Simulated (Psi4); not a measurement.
silver atom (Ag), doublet (core potentials on Ag).

Psi4 was given this input:
```
memory 2 GB

molecule mol {
0 2
Ag    0.000000    0.000000    0.000000
}

set {
  basis def2-svp
  reference uks
}

energy('cam-b3lyp')
print_variables()
```

Problem. What does this run give for the total energy, dipole moment, number of basis functions, <S^2>?

Solution. 
```json
{
 "total_energy": "-146.9008 Eh",
 "dipole_moment": "0.00 D",
 "number_of_basis_functions": "31",
 "<S^2>": "0.750"
}
```

These values belong to the state on which the SCF converged, which isn't shown to be the lowest.
